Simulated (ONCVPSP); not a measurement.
## LDA (Perdew-Wang 92) ONCV dataset for terbium (Tb), scalar-relativistic all-electron reference.

* Element: Tb (Z = 65)
* Generator: ONCVPSP 4.0.1
* Type: optimised norm-conserving Vanderbilt (ONCV)
* Functional: LDA (Perdew-Wang 92)
* Relativity: scalar-relativistic
* Frozen core: [Kr]
* Valence charge: 29
* Reference configuration: 4d10 4f9 5s2 5p6 6s1 6p1
* Partial waves: 5s+6s: rc 1.95 bohr, ncon 4, nbas 8, qcut 5.1 1/bohr, 2 projectors; 5p+6p: rc 2.25 bohr, ncon 3, nbas 6, qcut 5.7 1/bohr, 2 projectors; 4d: rc 0.85 bohr, ncon 3, nbas 7, qcut 14.7 1/bohr, 1 projector; 4f: rc 1.25 bohr, ncon 4, nbas 9, qcut 14.5 1/bohr, 2 projectors, debl 3.8 Ha
* Local potential: polynomial inside 0.85 bohr (lpopt 3, dvloc0 -1 Ha)
* Core correction: Teter function, fcfact 3.5, rcfact 1.55

All-electron outer shells of the reference configuration (LDA (PZ), scalar-relativistic, ld1.x):

| shell | level (eV) | outermost node (bohr) | outermost maximum (bohr) |
| --- | --- | --- | --- |
| 4p | -281.17 | 0.28 | 0.53 |
| 4d | -148.18 | 0.26 | 0.55 |
| 5s | -49.07 | 0.64 | 1.18 |
| 5p | -26.38 | 0.69 | 1.35 |
| 6s | -4.67 | 1.60 | 3.36 |
| 4f | -4.65 | – | 0.56 |
| 6p | -1.85 | 1.94 | 4.66 |

Does the generator finish with these settings?

No. ONCVPSP 4.0.1 stopped with "sratom123: lschfb convergence ERROR n,l,iter= 4 3 4": the all-electron bound-state solver failed for one shell.

The ONCVPSP run behind this lasted 0.07 s of wall time on one thread (processor not recorded).
